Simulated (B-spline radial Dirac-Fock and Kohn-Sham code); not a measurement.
# Compton profile of Am³⁸⁺

System: americium as Am³⁸⁺, configuration [Kr] 4d10 4f11.

Input of the calculation (task.json; shells as n, l, electrons):

```json
{"items": [{
  "Z": 95,
  "q": 38,
  "cfg": [[1, 0, 2], [2, 0, 2], [2, 1, 6], [3, 0, 2], [3, 1, 6], [3, 2, 10], [4, 0, 2], [4, 1, 6], [4, 2, 10], [4, 3, 11]],
  "A": 243,
  "rrms": 5.9048,
  "do": ["scatter"],
  "s": [0.0, 0.05, 0.1, 0.15, 0.2, 0.25, 0.3, 0.35, 0.4, 0.45, 0.5, 0.6, 0.7, 0.8, 0.9, 1.0, 1.1, 1.2, 1.4, 1.6, 1.8, 2.0, 2.5, 3.0, 3.5, 4.0, 5.0, 6.0],
  "pz": [0, 0.1, 0.2, 0.3, 0.4, 0.5, 0.6, 0.8, 1.0, 1.2, 1.4, 1.6, 1.8, 2.0, 2.5, 3.0, 4.0, 5.0, 7.0, 10.0, 15.0, 20.0, 30.0, 40.0, 60.0, 100.0],
  "hv_scatter": [1000, 5000, 10000, 17479.3, 50000, 100000, 500000, 1000000]
}]}
```

Run with: `python xray_run.py task.json out`

Level of theory: the impulse approximation on relativistic Hartree-Fock (Dirac-Fock) wave functions, averaged over the configuration; a radial atomic solver. pz is in atomic units of momentum; subshell profiles are per electron, for a selection of subshells; open shells are spread over both j values by their weights.

```
 pz   J total  J 1s1/2   J 2s1/2   J 3p3/2   J 4f7/2
  0     2.331  0.00706    0.0254    0.0362    0.0414
0.6     2.326  0.00706    0.0254    0.0362    0.0414
0.8     2.322  0.00705    0.0253    0.0362    0.0414
  1     2.316  0.00705    0.0253    0.0362    0.0414
1.2     2.310  0.00705    0.0253    0.0362    0.0414
1.4     2.302  0.00705    0.0253    0.0362    0.0414
1.6     2.292  0.00705    0.0252    0.0362    0.0414
1.8     2.282  0.00705    0.0252    0.0362    0.0414
  2     2.270  0.00705    0.0251    0.0362    0.0414
2.5     2.234  0.00705    0.0250    0.0361    0.0414
  3     2.189  0.00704    0.0248    0.0360    0.0414
  4     2.072  0.00703    0.0243    0.0355    0.0413
  5     1.919  0.00701    0.0237    0.0347    0.0407
  7     1.549  0.00697    0.0222    0.0316    0.0371
 10     1.027  0.00688    0.0194    0.0238    0.0258
 15    0.5399  0.00668    0.0140    0.0101   0.00909
 20    0.3166  0.00640   0.00911   0.00334   0.00264
 30    0.1303  0.00570   0.00300   0.00159  0.000227
 40   0.06332  0.00490  0.000992   0.00130  2.53e-05
 60   0.02102  0.00336  0.000600  0.000400    < 1e-6
100  0.005091  0.00140  0.000357  3.16e-05    < 1e-6
```

J(0) = 2.331. The 4d5/2 subshell gives the largest part, 14 %.

Mean momentum ⟨p⟩ by subshell (a.u.): 1s1/2 119, 2s1/2 42.1, 2p1/2 54.5, 2p3/2 42.9, 3s1/2 20.8, 3p1/2 24.7, 3p3/2 21.3, 3d3/2 25.6, 3d5/2 24.6, 4s1/2 11.5, 4p1/2 12.9, 4p3/2 11.6, 4d3/2 13.1, 4d5/2 12.7, 4f5/2 14.1, 4f7/2 14.0.
